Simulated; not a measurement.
Values are calculated unless marked as measured or tabulated.
All-electron atom: Ir+ in [Xe] 4f14 5d7 6s1.

Level of theory: scalar-relativistic Kohn-Sham, LDA (Slater exchange, Perdew-Wang correlation), spin-polarised, spherical densities, point nucleus; open shells are filled with parallel spins first (spin-orbit coupling, left out, can overturn this in heavy ions) (a radial shooting solver on a logarithmic mesh with Libxc functionals).

Energy parts (eV):
part                       energy
total                  -484830.52
kinetic                 539022.15
electron-nucleus      -1202816.02
Hartree                 188102.65
exchange-correlation     -9139.30

Orbitals (lengths in bohr, moments of r in powers of bohr; <r^-3> diverges for s and p1/2; r(max) is where P^2 peaks):
orbital,occ.,eigenvalue (eV),<1/r>,<r^4>,r(max),<r^-3>
1s up,1,-76084.66,92.18,4.815e-07,0.01083,-
1s down,1,-76084.63,92.18,4.815e-07,0.01083,-
2s up,1,-13317.83,21.59,0.00007132,0.06233,-
2s down,1,-13317.65,21.59,0.00007132,0.06233,-
2p up,3,-11574.47,19.35,0.00005706,0.05139,23030
2p down,3,-11574.31,19.35,0.00005706,0.05139,23030
3s up,1,-3120.831,7.998,0.002598,0.1758,-
3s down,1,-3120.732,7.998,0.002598,0.1758,-
3p up,3,-2611.194,7.334,0.002828,0.1746,5214
3p down,3,-2611.091,7.334,0.002828,0.1746,5214
3d up,5,-2049.549,6.916,0.002175,0.1421,657.2
3d down,5,-2049.405,6.916,0.002175,0.1421,657.2
4s up,1,-671.6293,3.419,0.05938,0.3973,-
4s down,1,-671.4280,3.419,0.05935,0.3973,-
4p up,3,-504.4396,3.095,0.07935,0.4176,1240
4p down,3,-504.2348,3.095,0.07928,0.4176,1240
4d up,5,-299.1801,2.766,0.1125,0.4263,135.4
4d down,5,-298.9361,2.767,0.1121,0.4263,135.5
5s up,1,-107.1703,1.378,1.689,0.8905,-
5s down,1,-105.8164,1.384,1.665,0.8885,-
4f up,7,-70.9126,2.314,0.2679,0.3944,24.98
4f down,7,-70.5482,2.319,0.2619,0.3942,25.07
5p up,3,-63.9637,1.165,3.251,1.004,198.9
5p down,3,-62.2941,1.172,3.195,1.000,201.7
5d up,5,-16.3856,0.7863,20.00,1.303,11.11
6s up,1,-14.5617,0.4771,95.56,2.307,-
5d down,2,-14.3545,0.7861,21.56,1.295,11.20
6s down,0,-12.8696,0.4624,111.6,2.340,-

The highest occupied level is 5d down at -14.355 eV. For comparison, the ionisation energy in NIST's Atomic Spectra Database is 17.0 eV (semi-empirical). In exact Kohn-Sham theory the highest level is minus the ionisation energy, but local and semilocal functionals leave it too shallow, through self-interaction and a potential that decays too fast; potentials with the right tail come closer.

Run on one thread of a shared host, so times are rough (Arm Neoverse V2): 0.31 s of CPU time, 0.31 s wall, 15 iterations on 2648 mesh points.
